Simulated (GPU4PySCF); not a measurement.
Mo(Cp)2(Cl)2 (C10H10Cl2Mo), SMILES [Mo+2]([Cl])[Cl].c1cc[cH-]c1.c1[cH-]ccc1 (of its parts, which are bonded in the computed structure), neutral, multiplicity 1. Atoms are numbered in the order given.

```xyz
23

Mo    -0.4119     0.1544     0.0100
C      1.0175    -1.2481     1.0715
C     -0.0576    -2.0583     0.5877
C     -1.2081    -1.6891     1.3272
C     -0.8687    -0.6515     2.2109
C      0.5104    -0.3465     2.0558
H      2.0506    -1.3541     0.8005
H     -0.0001    -2.8411    -0.1482
H     -2.2009    -2.0672     1.1664
H     -1.5604    -0.1150     2.8338
H      1.0681     0.3771     2.6236
C      0.1112     2.1030    -1.2949
C     -0.3455     1.1090    -2.1758
C      0.5153    -0.0184    -2.0856
C      1.5325     0.3224    -1.1434
C      1.2615     1.6261    -0.6203
H     -0.3920     3.0302    -1.0911
H     -1.2497     1.1591    -2.7540
H      0.4443    -0.9196    -2.6686
H      2.4007    -0.2699    -0.9258
H      1.8473     2.1710     0.0990
Cl    -2.6112    -0.4020    -0.9620
Cl    -1.6927     1.9774     1.0706
```
Charge 0, spin multiplicity 1.

Geometry: B3LYP-D3(BJ)/def2-TZVP. The multiplicity is an assumed one; no other spin state was optimised. The isomer is the one that the SMILES or the coordinates give; other isomers of the formula were not compared. The def2 effective core potentials stand for the cores of Mo; spin–orbit coupling is left out.

Two levels are set side by side: PBE-D3(BJ)/def2-TZVP (GPU4PySCF) and B3LYP-D3(BJ)/def2-TZVP (GPU4PySCF). Each level has its own optimised geometry; the coordinates shown are those of the second. Differences are taken from unrounded values.

```
quantity              B3LYP-D3(BJ)
--------------------  ------------
mean bond length (Å)         1.663
bond Mo1–C2 (Å)              2.266
bond Mo1–C3 (Å)              2.314
bond Mo1–C4 (Å)              2.402
bond Mo1–C5 (Å)              2.388
bond Mo1–C6 (Å)              2.299
bond Mo1–C12 (Å)             2.403
bond Mo1–C13 (Å)             2.386
bond Mo1–C14 (Å)             2.298
bond Mo1–C15 (Å)             2.267
bond Mo1–C16 (Å)             2.316
bond Mo1–Cl22 (Å)            2.468
bond Mo1–Cl23 (Å)            2.468
bond C2–C3 (Å)               1.430
bond C2–C6 (Å)               1.428
bond C3–C4 (Å)               1.417
bond C4–C5 (Å)               1.404
```

**Question.** What does PBE-D3(BJ) give, and how far is it from B3LYP-D3(BJ)? (An estimate is asked for; the answer gives what the named calculation found.)

**Answer.** 
| quantity | PBE-D3(BJ) | PBE-D3(BJ) minus B3LYP-D3(BJ) |
|---|---|---|
| mean bond length (Å) | 1.663 | 0.000 |
| bond Mo1–C2 (Å) | 2.244 | -0.022 |
| bond Mo1–C3 (Å) | 2.286 | -0.028 |
| bond Mo1–C4 (Å) | 2.382 | -0.019 |
| bond Mo1–C5 (Å) | 2.380 | -0.008 |
| bond Mo1–C6 (Å) | 2.284 | -0.015 |
| bond Mo1–C12 (Å) | 2.380 | -0.023 |
| bond Mo1–C13 (Å) | 2.382 | -0.004 |
| bond Mo1–C14 (Å) | 2.287 | -0.011 |
| bond Mo1–C15 (Å) | 2.244 | -0.023 |
| bond Mo1–C16 (Å) | 2.284 | -0.032 |
| bond Mo1–Cl22 (Å) | 2.459 | -0.010 |
| bond Mo1–Cl23 (Å) | 2.459 | -0.009 |
| bond C2–C3 (Å) | 1.441 | 0.010 |
| bond C2–C6 (Å) | 1.440 | 0.013 |
| bond C3–C4 (Å) | 1.428 | 0.011 |
| bond C4–C5 (Å) | 1.411 | 0.006 |

On these quantities the two levels nearly agree.
